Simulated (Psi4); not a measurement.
The Psi4 input, for the cation GeF3+ with one Ge–F bond stretched to 1.5 times its length, run as a closed-shell singlet (other spin states weren't tried):
```
memory 2 GB

molecule {
1 1
  F    -1.06955497   -1.29731150    0.03732072
  Ge    0.00000000    0.00000000   -0.00000000
  F     2.48774466   -0.41685132   -0.03415494
  F    -0.58894146    1.57521237   -0.01455076
}

set basis cc-pvdz
set stability_analysis check
set scf_type pk

energy('scf')
print_variables()
```

Problem. What does this run give for the total energy, number of basis functions, nuclear repulsion energy?

Solution. 
total energy: -2373.185062 Ha
number of basis functions: 69
nuclear repulsion energy: 279.7581 Eh
